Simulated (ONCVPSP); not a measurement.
erbium (Er) ONCV: all-electron and pseudo phase curves

erbium (Er), optimised norm-conserving Vanderbilt (ONCV), made with ONCVPSP 4.0.1 (PBE, scalar-relativistic). Core [Kr] 4d10, reference 4f11.5 5s2 5p6 5d0.5 6s2. Waves: 5s+6s: rc 1.90 bohr, ncon 4, nbas 7, qcut 7.2 1/bohr, 2 projectors; 5p: rc 2.15 bohr, ncon 4, nbas 7, qcut 5.7 1/bohr, 2 projectors, debl 2.6 Ha; 5d: rc 4.34 bohr, ncon 5, nbas 9, qcut 4.5 1/bohr, 2 projectors, debl 0.8 Ha; 4f: rc 0.70 bohr, ncon 4, nbas 9, qcut 25 1/bohr, 2 projectors, debl 3.9 Ha. Local part: polynomial inside 0.55 bohr (lpopt 5, dvloc0 0 Ha). Core correction: none.

The phase is arctan(r·R′/R) of the radial function R(r), unwrapped; energies in Ha, scanned from -3 to 5 Ha. A pole is an energy at which the radial function vanishes at the test radius. The pseudo phase is shifted by a multiple of π to meet the all-electron one at the reference energy, and phase errors are pseudo minus all-electron; the curves can meet again beyond the range given. Levels narrower than the energy grid can be missing from the lists of poles.

For each channel, where are the poles, and over which energies does the pseudopotential scatter like the atom?

```tsv
channel	radius (bohr)	reference energy (Ha)	poles, all-electron	poles, pseudo	unbroken range about the reference energy with phases within 0.05 rad	phase error 1 Ha above the reference energy (rad)
s	1.93	-0.15	-1.57	-1.57, 2.24	below 1.9	-0.003
p	2.18	-1.03	-0.65, 4.71	-0.65, 4.59	the whole range	-0.000
d	4.41	-0.06	0.02, 0.97, 2.62, 4.91	0.02, 0.97, 2.85	below 1.5	+0.000
f	0.71	-0.23	none	none	the whole range	+0.000
```

Note: ghosts flagged at negative energy: s at -1165.7 eV, p at -467.1 eV, d at -161.1 eV; GHOST(+) flagged for s at 61.3 eV. A true bound ghost makes a file unfit for plane-wave use.

Phases in the f channel:

| E (Ha) | all-electron | pseudo |
| --- | --- | --- |
| -2.98 | -0.146 | -0.146 |
| -2.54 | -0.320 | -0.320 |
| -2.10 | -0.489 | -0.489 |
| -1.66 | -0.643 | -0.643 |
| -1.22 | -0.779 | -0.780 |
| -0.78 | -0.897 | -0.897 |
| -0.34 | -0.997 | -0.997 |
| 0.10 | -1.081 | -1.081 |
| 0.54 | -1.153 | -1.153 |
| 0.98 | -1.215 | -1.215 |
| 1.42 | -1.268 | -1.268 |
| 1.86 | -1.314 | -1.314 |
| 2.30 | -1.355 | -1.355 |
| 2.74 | -1.391 | -1.391 |
| 3.18 | -1.423 | -1.424 |
| 3.62 | -1.453 | -1.453 |
| 4.06 | -1.480 | -1.480 |
| 4.50 | -1.504 | -1.504 |
| 4.94 | -1.527 | -1.528 |

Cost: the ONCVPSP run behind this took 6.5 s (wall time) on one thread (processor not recorded).
